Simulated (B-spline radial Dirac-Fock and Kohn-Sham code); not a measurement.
**The Rh-like isoelectronic sequence (45 electrons), Z = 83 to 93**

Calculated with a radial atomic solver, using multi-electron Dirac-Fock with separately optimised hole states, Breit and Lamb-shift corrections added in first order. Binding energies in eV, tabulated ground configurations ([Kr] 4d9 throughout). No correlation.

```tsv
ion	2s	2p1/2	4s	outermost level	NIST ionisation energy
Bi³⁸⁺	18028.9	17345.2	2385.7	1856.4 (4d)	1840 ± 4
Po³⁹⁺	18633.6	17935.9	2489.2	1939.9 (4d)	1923 ± 4
At⁴⁰⁺	19252.7	18540.6	2595.1	2025.1 (4d)	2007 ± 4
Rn⁴¹⁺	19885.7	19159.6	2703.5	2112.1 (4d)	2094 ± 4
Fr⁴²⁺	20534.1	19793.3	2814.6	2200.9 (4d)	2182 ± 4
Ra⁴³⁺	21197.6	20442.1	2928.2	2291.5 (4d)	2271 ± 4
Ac⁴⁴⁺	?	?	?	?	?
Th⁴⁵⁺	22571.7	21786.3	3163.4	2478.0 (4d)	2455 ± 4
Pa⁴⁶⁺	23284.0	22482.6	3285.1	2573.9 (4d)	2550 ± 4
U⁴⁷⁺	24011.3	23195.5	3409.5	2671.6 (4d)	2646 ± 4
Np⁴⁸⁺	24758.1	23925.7	3536.9	2771.1 (4d)	2745 ± 4
```

Question: Fill in the row of Ac⁴⁴⁺.

Answer: 2s 21877.2, 2p1/2 21106.3, 4s 3044.5, outermost 2383.9 (4d), NIST 2362 ± 4 eV.

NIST's values are for the lowest levels; a dash marks a value that is missing or belongs to another shell. Their kind here: theoretical. Where a p, d or f shell is open in either ion the computed value averages over both j values and all terms, while the table refers to the lowest levels; that difference holds spin-orbit splitting (largest in heavy or highly charged ions), term energies where several electrons share open shells, and correlation, and it can reach 10 % or more.
